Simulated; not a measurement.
Species: SiH₂F, charge 0, doublet. SiH2F (SMILES F[SiH2], doublet).
B3LYP-D3(BJ)/def2-TZVP minimum from the program:
```
Si
F 1 1.6108
H 1 1.4871 2 107.72
H 1 1.4871 3 111.30 2 -117.87
```
Charge 0, spin multiplicity 2.

Quantity: enthalpy of formation at 298 K (by atomisation, with harmonic B3LYP-D3(BJ) thermal terms and the atoms' measured values of the G2/97 table; no spin-orbit terms), in kcal/mol. Radicals and triplets start from unrestricted determinants; spin-orbit coupling is neglected. Cores are frozen in correlated methods. Rows without X2C or -DK are non-relativistic. CBS(X,Y): correlation extrapolated as X^-3, Hartree-Fock from the larger set (Q,5: extrapolated as (X+1)exp(-9√X)). A bracket is a step between two methods taken in the basis named. '+ core + X2C': CCSD(T) terms for core correlation (cc-pwCVTZ, 1s frozen past Ne) and scalar relativity (cc-pVTZ-DK). Where a partner has so few electrons that a lower coupled-cluster level is exact, that level stands in.

```tsv
level	program	enthalpy of formation at 298 K (kcal/mol)	difference against the last row
CCSD/cc-pV(5+d)Z	unnamed code	-41.1	3.4
CCSD(T)/cc-pV(T+d)Z	unnamed code	-35.9	8.6
CCSD(T)/cc-pV(Q+d)Z	unnamed code	-42.6	1.9
CCSD(T)/CBS(cc-pV(T+d)Z,cc-pV(Q+d)Z) + core + X2C	unnamed code	-44.8	-0.3
CCSDT(Q)/cc-pV(D+d)Z	unnamed code	-14.8	29.7
CCSDT(Q)/cc-pV(T+d)Z	unnamed code	-35.8	8.7
CCSDTQ/cc-pV(D+d)Z	unnamed code	-14.8	29.7
CCSD(T)/CBS(cc-pV(Q+d)Z,cc-pV(5+d)Z) + [CCSDT(Q) - CCSD(T)]/cc-pV(T+d)Z + [CCSDTQ - CCSDT(Q)]/cc-pV(D+d)Z + core + X2C	unnamed code	-44.5	0.0
```
